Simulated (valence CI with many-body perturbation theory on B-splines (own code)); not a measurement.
Values are calculated unless marked as measured or tabulated.
## Ladder of approximations for Cm90+

Method: configuration interaction combined with many-body perturbation theory (CI+MBPT): four valence electrons over a frozen Dirac-Fock core [He], a basis of 11 s, 11 p, 9 d, 7 f, 5 g, 2 h, 1 i functions for each j, with the one-electron correlation potential Σ1 (screened to all orders), the two-electron term Σ2, the three-electron term Σ3, Breit, model QED; selected single and double excitations, second order for the rest (own B-spline code, finite nucleus).

The last digits are not significant, and no measured levels were compared; by estimate large intervals hold to a few tenths of a per cent, small ones and those within an open d or f shell to about a per cent. Among the levels kept, up to 270 cm⁻¹ of a level comes from second order outside the variational space, and about a tenth of that is noise between levels of different J, which matters for small intervals.

Each rung adds one term. CI alone is the Dirac-Coulomb CI over the frozen core; QED comes last and gives the full result, which names the levels. Energies are above (2s^2 2p1/2^2) J=0 on the same rung, in × 10³ cm⁻¹.

Levels are named by their leading jj configuration (3d3/2^4 stands for four electrons in 3d with j = 3/2), which in mixed levels can hold well under half, so a name can repeat and another be missing. Letters in brackets count levels of one name in rising energy.

```
                     Level  CI alone     Σ1     Σ2     Σ3    Breit      QED    Full
    (2s^2 2p1/2 2p3/2) J=1     40318  +4.26  -0.15  -0.81  -540.54   +16.43   39798
    (2s^2 2p1/2 2p3/2) J=2     40593  +4.26  +0.04  -1.09  -690.33   +16.47   39923
    (2s 2p1/2^2 2p3/2) J=2     44243  -0.57  -3.35  -1.44  -243.42  -360.06   43634
    (2s 2p1/2^2 2p3/2) J=1     45205  -0.56  -4.92  -2.46  -170.96  -360.87   44666
        (2s^2 2p3/2^2) J=2     81256  +8.50  +0.09  -1.73  -1095.1   +28.07   80196
        (2s^2 2p3/2^2) J=0     81844  +8.51  +0.76  -2.19  -927.40   +27.71   80951
(2s 2p1/2 2p3/2^2) J=2 [a]     84235  +3.70  -1.86  -1.68  -723.39  -344.83   83167
    (2s 2p1/2 2p3/2^2) J=3     84850  +3.70  -2.26  -2.04  -971.54  -344.83   83533
    (2s 2p1/2 2p3/2^2) J=0     85334  +3.71  -1.35  -2.28  -582.34  -345.50   84406
(2s 2p1/2 2p3/2^2) J=1 [a]     85707  +3.70  -4.56  -2.83  -696.02  -345.88   84662
(2s 2p1/2 2p3/2^2) J=2 [b]     85871  +3.70  -3.96  -2.89  -833.36  -345.81   84688
(2s 2p1/2 2p3/2^2) J=1 [b]     85789  +3.70  -2.78  -2.60  -692.86  -345.60   84748
     (2p1/2^2 2p3/2^2) J=2     89846  -1.07  -7.86  -3.32  -372.46  -717.57   88744
     (2p1/2^2 2p3/2^2) J=0     90445  -1.06  -7.26  -3.35  -203.40  -717.85   89512
          (2s 2p3/2^3) J=2    125824  +8.00  -1.50  -2.56  -1216.6  -329.97  124282
          (2s 2p3/2^3) J=1    126784  +8.00  -3.06  -3.10  -1147.1  -330.78  125307
       (2p1/2 2p3/2^3) J=1    130366  +3.14  -5.79  -3.26  -798.15  -708.71  128853
       (2p1/2 2p3/2^3) J=2    130639  +3.14  -5.39  -3.26  -947.15  -708.67  128977
       (2s^2 2p1/2 3s) J=0    160275  +6.20  +1.03  -2.28  -727.16   +67.36  159620
```

The middle columns are the shifts that each term adds.

How does the ionisation energy move along the ladder, and which term matters most?

CI alone 34700, + Σ1 34701, + Σ2 34701, + Σ3 34700, + Breit 34594, + QED 34587 eV. The largest step is Breit, -106 eV. NIST lists 34600 ± 300 eV (theoretical).

Run time: the calculation behind this took 2.9 min (wall time) on one thread of AMD EPYC 7R43 (Zen 3). The host was shared, so the time is rough.
